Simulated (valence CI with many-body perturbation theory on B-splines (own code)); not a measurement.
Ac VI: electric-dipole lines

Level of theory: configuration interaction combined with many-body perturbation theory (CI+MBPT): six valence electrons over a frozen Dirac-Fock core [Xe] 4f14 5d10, radial functions for each j: 9 s, 9 p, 8 d, 6 f, 3 g, 1 h, with the one-electron correlation potential Σ1 (screened to all orders), the two-electron term Σ2, the three-electron term Σ3, Breit, model QED; selected single and double excitations, second order for the rest, scaled by the run's own slope (own B-spline code, finite nucleus).

With an open or low-lying f shell, different configurations can be misplaced against each other by up to about 5,000 cm⁻¹. No measured levels were compared; by estimate levels hold to about 250 cm⁻¹ or 0.2 % of their energy and the worst to 1 %, as in measured heavy ions of charge 2 to 7; those with d or f electrons hold less well. Among the levels kept, up to 710 cm⁻¹ of a level comes from second order outside the variational space, and about a tenth of that is noise between levels of different J, which matters for small intervals.

Lines 1 to 50 of 95 in falling wavelength, among levels below 25.792 eV, chosen from the strongest by gf and those to the six lowest levels. Wavelengths and rates use the calculated energies, so an error of 300 cm⁻¹ moves a line at 2170 nm by 6.5 % and its rate by three times that or more. Electric multipoles are in the length gauge, E1 and E2 with the static RPA response of the core. Weak lines are less certain than strong ones. Lines between different terms over intervals too small for the method are left out, as are lines whose strength nearly cancels. The highest levels of a list are the least certain.

Levels are named by their leading jj configuration (3d3/2^4 stands for four electrons in 3d with j = 3/2), which in mixed levels can hold well under half, so a name can repeat and another be missing. Letters in brackets count levels of one name in rising energy.

| λ vac (nm) | Upper | Lower | A (s⁻¹) | S (a.u.) with core polarisation | S without |
| --- | --- | --- | --- | --- | --- |
| 2170 | (5f5/2 6s^2 6p1/2 6p3/2^2) J=1 | (6s^2 6p1/2^2 6p3/2 6d5/2) J=1 | 9.18e+02 | 1.39e-02 | 1.68e-02 |
| 1740 | (5f5/2 6s^2 6p1/2 6p3/2^2) J=3 [b] | (6s 6p1/2^2 6p3/2^3) J=2 | 2.41e+04 | 4.38e-01 | 5.29e-01 |
| 1625 | (5f5/2 6s^2 6p1/2 6p3/2^2) J=4 | (6s^2 6p1/2^2 6p3/2 6d5/2) J=3 | 1.43e+02 | 2.73e-03 | 3.40e-03 |
| 1575 | (6s^2 6p1/2^2 6p3/2 6d3/2) J=2 | (5f7/2 6s^2 6p1/2^2 6p3/2) J=2 | 5.14e+03 | 4.96e-02 | 5.95e-02 |
| 1122 | (6s^2 6p1/2^2 6p3/2 6d3/2) J=1 | (5f7/2 6s^2 6p1/2^2 6p3/2) J=2 | 2.72e+02 | 5.68e-04 | 8.89e-04 |
| 1034 | (5f5/2 6s^2 6p1/2 6p3/2^2) J=2 [b] | (6s 6p1/2^2 6p3/2^3) J=2 | 6.70e+04 | 1.83e-01 | 2.25e-01 |
| 1010 | (6s^2 6p1/2^2 6p3/2 6d3/2) J=3 | (5f7/2 6s^2 6p1/2^2 6p3/2) J=2 | 4.15e+01 | 1.48e-04 | 3.69e-04 |
| 1001 | (5f5/2 6s^2 6p1/2 6p3/2^2) J=3 [b] | (6s^2 6p1/2^2 6p3/2 6d5/2) J=3 | 1.14e+04 | 3.97e-02 | 4.78e-02 |
| 740.0 | (6s^2 6p1/2^2 6p3/2 6d5/2) J=2 | (5f7/2 6s^2 6p1/2^2 6p3/2) J=2 | 2.99e+05 | 2.99e-01 | 3.54e-01 |
| 719.1 | (5f5/2 6s^2 6p1/2 6p3/2^2) J=2 [b] | (6s^2 6p1/2^2 6p3/2 6d5/2) J=3 | 1.07e+03 | 9.83e-04 | 1.09e-03 |
| 702.7 | (5f5/2 6s^2 6p1/2 6p3/2^2) J=2 [b] | (6s^2 6p1/2^2 6p3/2 6d5/2) J=1 | 4.20e+03 | 3.60e-03 | 4.73e-03 |
| 697.0 | (6s^2 6p1/2^2 6p3/2 6d3/2) J=3 | (5f7/2 6s^2 6p1/2^2 6p3/2) J=4 | 1.53e+05 | 1.79e-01 | 2.14e-01 |
| 619.1 | (5f5/2 6s^2 6p1/2 6p3/2^2) J=3 [a] | (6s^2 6p1/2^2 6p3/2 6d5/2) J=4 | 2.26e+02 | 1.85e-04 | 1.95e-04 |
| 542.1 | (5f5/2 6s^2 6p1/2 6p3/2^2) J=3 [a] | (6s^2 6p1/2^2 6p3/2 6d5/2) J=2 | 7.91e+03 | 4.36e-03 | 5.39e-03 |
| 536.2 | (6s^2 6p1/2^2 6p3/2 6d3/2) J=2 | (5f7/2 6s^2 6p1/2^2 6p3/2) J=3 | 3.62e+04 | 1.38e-02 | 1.64e-02 |
| 530.3 | (5f5/2 6s^2 6p1/2 6p3/2^2) J=2 [a] | (6s^2 6p1/2^2 6p3/2 6d5/2) J=2 | 9.71e+01 | 3.57e-05 | 3.57e-05 |
| 525.2 | (5f7/2 6s^2 6p1/2 6p3/2^2) J=4 | (6s^2 6p1/2^2 6p3/2 6d5/2) J=4 | 1.04e+04 | 6.69e-03 | 8.58e-03 |
| 493.7 | (6s^2 6p1/2^2 6p3/2 6d5/2) J=4 | (5f7/2 6s^2 6p1/2^2 6p3/2) J=4 | 1.11e+05 | 5.96e-02 | 6.72e-02 |
| 480.4 | (6s^2 6p1/2^2 6p3/2 6d3/2) J=2 | (5f5/2 6s^2 6p1/2^2 6p3/2) J=1 | 2.20e+05 | 6.01e-02 | 7.15e-02 |
| 459.3 | (5f5/2 6s^2 6p1/2 6p3/2^2) J=4 | (6s^2 6p1/2^2 6p3/2 6d5/2) J=4 | 3.63e+04 | 1.56e-02 | 2.00e-02 |
| 453.3 | (5f5/2 6s^2 6p1/2 6p3/2^2) J=3 [a] | (6s^2 6p1/2^2 6p3/2 6d3/2) J=3 | 3.57e+02 | 1.15e-04 | 1.49e-04 |
| 450.5 | (5f5/2 6s^2 6p1/2 6p3/2^2) J=1 | (6s^2 6p1/2^2 6p3/2 6d5/2) J=2 | 2.18e+02 | 2.95e-05 | 3.67e-05 |
| 450.5 | (6s^2 6p1/2^2 6p3/2 6d3/2) J=3 | (5f7/2 6s^2 6p1/2^2 6p3/2) J=3 | 7.14e+05 | 2.25e-01 | 2.62e-01 |
| 448.4 | (5f7/2 6s^2 6p1/2 6p3/2^2) J=5 | (6s^2 6p1/2^2 6p3/2 6d5/2) J=4 | 6.75e+03 | 3.30e-03 | 3.87e-03 |
| 445.0 | (5f5/2 6s^2 6p1/2 6p3/2^2) J=2 [a] | (6s^2 6p1/2^2 6p3/2 6d3/2) J=3 | 1.02e+03 | 2.23e-04 | 3.35e-04 |
| 442.6 | (6s^2 6p1/2^2 6p3/2 6d3/2) J=2 | (5f5/2 6s^2 6p1/2^2 6p3/2) J=2 | 3.16e+06 | 6.77e-01 | 7.91e-01 |
| 427.6 | (6s^2 6p1/2^2 6p3/2 6d3/2) J=1 | (5f5/2 6s^2 6p1/2^2 6p3/2) J=1 | 5.01e+06 | 5.80e-01 | 6.76e-01 |
| 426.3 | (5f5/2 6s^2 6p1/2 6p3/2^2) J=2 [a] | (6s^2 6p1/2^2 6p3/2 6d3/2) J=1 | 1.30e+04 | 2.48e-03 | 3.20e-03 |
| 400.8 | (5f7/2 6s^2 6p1/2 6p3/2^2) J=4 | (6s^2 6p1/2^2 6p3/2 6d3/2) J=3 | 1.43e+04 | 4.08e-03 | 5.04e-03 |
| 399.3 | (6s^2 6p1/2^2 6p3/2 6d3/2) J=0 | (5f5/2 6s^2 6p1/2^2 6p3/2) J=1 | 2.14e+07 | 6.72e-01 | 7.77e-01 |
| 397.8 | (5f5/2 6s^2 6p1/2 6p3/2^2) J=1 | (6s^2 6p1/2^2 6p3/2 6d3/2) J=0 | 2.10e+04 | 1.96e-03 | 2.44e-03 |
| 397.4 | (6s^2 6p1/2^2 6p3/2 6d3/2) J=1 | (5f5/2 6s^2 6p1/2^2 6p3/2) J=2 | 1.40e+07 | 1.30e+00 | 1.51e+00 |
| 390.5 | (5f5/2 6s^2 6p1/2 6p3/2^2) J=3 [b] | (6s^2 6p1/2^2 6p3/2 6d5/2) J=4 | 2.53e+02 | 5.20e-05 | 1.13e-04 |
| 390.5 | (5f5/2 6s^2 6p1/2 6p3/2^2) J=3 [a] | (6s^2 6p1/2^2 6p3/2 6d3/2) J=2 | 3.78e+03 | 7.78e-04 | 9.99e-04 |
| 387.4 | (6s^2 6p1/2^2 6p3/2 6d5/2) J=2 | (5f7/2 6s^2 6p1/2^2 6p3/2) J=3 | 1.50e+07 | 2.15e+00 | 2.48e+00 |
| 384.3 | (5f5/2 6s^2 6p1/2 6p3/2^2) J=2 [a] | (6s^2 6p1/2^2 6p3/2 6d3/2) J=2 | 1.42e+04 | 1.98e-03 | 2.63e-03 |
| 382.5 | (6s^2 6p1/2^2 6p3/2 6d3/2) J=3 | (5f5/2 6s^2 6p1/2^2 6p3/2) J=2 | 4.84e+05 | 9.36e-02 | 1.12e-01 |
| 373.2 | (5f5/2 6s^2 6p1/2 6p3/2^2) J=1 | (6s^2 6p1/2^2 6p3/2 6d3/2) J=1 | 4.50e+04 | 3.46e-03 | 4.55e-03 |
| 365.0 | (5f5/2 6s^2 6p1/2 6p3/2^2) J=5 | (6s^2 6p1/2^2 6p3/2 6d5/2) J=4 | 3.14e+04 | 8.30e-03 | 1.01e-02 |
| 361.3 | (5f5/2 6s^2 6p1/2 6p3/2^2) J=4 | (6s^2 6p1/2^2 6p3/2 6d3/2) J=3 | 1.16e+03 | 2.42e-04 | 4.00e-04 |
| 358.4 | (5f5/2 6s^2 6p1/2 6p3/2^2) J=3 [b] | (6s^2 6p1/2^2 6p3/2 6d5/2) J=2 | 2.84e+05 | 4.52e-02 | 5.67e-02 |
| 357.4 | (6s^2 6p1/2^2 6p3/2 6d5/2) J=2 | (5f5/2 6s^2 6p1/2^2 6p3/2) J=1 | 1.78e+05 | 2.01e-02 | 2.35e-02 |
| 355.8 | (6s^2 6p1/2^2 6p3/2 6d5/2) J=4 | (5f7/2 6s^2 6p1/2^2 6p3/2) J=3 | 1.57e+05 | 3.14e-02 | 3.77e-02 |
| 355.1 | (6s^2 6p1/2^2 6p3/2 6d3/2) J=3 | (5f5/2 6s^2 6p1/2^2 6p3/2) J=4 | 2.31e+07 | 3.57e+00 | 4.11e+00 |
| 354.5 | (6s^2 6p1/2^2 6p3/2 6d3/2) J=2 | (5f5/2 6s^2 6p1/2^2 6p3/2) J=3 | 2.25e+07 | 2.47e+00 | 2.85e+00 |
| 346.3 | (6s^2 6p1/2^2 6p3/2 6d5/2) J=4 | (5f7/2 6s^2 6p1/2^2 6p3/2) J=5 | 3.11e+07 | 5.73e+00 | 6.54e+00 |
| 340.6 | (5f5/2 6s^2 6p1/2 6p3/2^2) J=1 | (6s^2 6p1/2^2 6p3/2 6d3/2) J=2 | 1.86e+04 | 1.09e-03 | 1.54e-03 |
| 336.0 | (6s^2 6p1/2^2 6p3/2 6d5/2) J=2 | (5f5/2 6s^2 6p1/2^2 6p3/2) J=2 | 1.29e+06 | 1.21e-01 | 1.42e-01 |
| 321.5 | (6s^2 6p1/2^2 6p3/2 6d5/2) J=1 | (5f7/2 6s^2 6p1/2^2 6p3/2) J=2 | 2.75e+07 | 1.36e+00 | 1.55e+00 |
| 318.2 | (6s^2 6p1/2^2 6p3/2 6d5/2) J=3 | (5f7/2 6s^2 6p1/2^2 6p3/2) J=2 | 7.42e+05 | 8.27e-02 | 1.03e-01 |

Run time: the calculation behind this took 39 min of wall time on one thread of Intel Xeon at 2.3 GHz. The host was shared, so the time is rough.
